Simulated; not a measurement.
Consider the formal exchange of groups at a C–N bond: `N[CH2][Zn][F]` + CH₄ → `C[CH2][Zn][F]` + NH₃.

Isolated molecules relaxed with PBE0-D4/def2-TZVP; ΔE leaves out vibrations. CBS: MP2 limit from def2 TZ/QZ plus the TZ coupled-cluster correction, frozen cores. This one scheme is used for every species. Functionals use def2-TZVPP. Scalar relativity is left out up to krypton. Each species was taken in one conformer, which may not be the lowest.

```
             level  ΔE (eV)
         r2SCAN-D4    -0.38
           PBE0-D4    -0.38
           ωB97X-V    -0.37
    MP2/def2-TZVPP    -0.44
   CCSD/def2-TZVPP    -0.41
    MP2/def2-QZVPP    -0.44
SCS-MP2/def2-QZVPP    -0.42
    CCSD/CBS(def2)    -0.42
```

(1) What does CCSD(T)/CBS give? (Estimate.)

Largest T1 diagnostic among the species: 0.015.

Answers

(1) Computed: -0.42 eV. The listed levels differ from it by 0.04, 0.04, 0.05, -0.02, 0.01, -0.02, 0.00, 0.00 eV.

In def2-TZVPP, CCSD(T) changes the Hartree–Fock value by −0.06 eV (the triples alone add −0.00 eV) and MP2 changes it by −0.09 eV.

CCSD(T)/CBS has its own doubt, a few kJ/mol, so smaller differences from it don't rank the levels.

Wall-clock times of runs on species here (4 to 9 atoms): CCSD(T)/def2-TZVPP single point (2 runs), 0.55 to 1.6 s each on 2 threads; PBE0-D4/def2-TZVP relaxation (4 runs), 0.85 to 17 s each on 2 to 4 threads. They ran on AMD EPYC 7R13 or Arm Neoverse V1 (where recorded). Some hosts were shared, and the program was a development build.
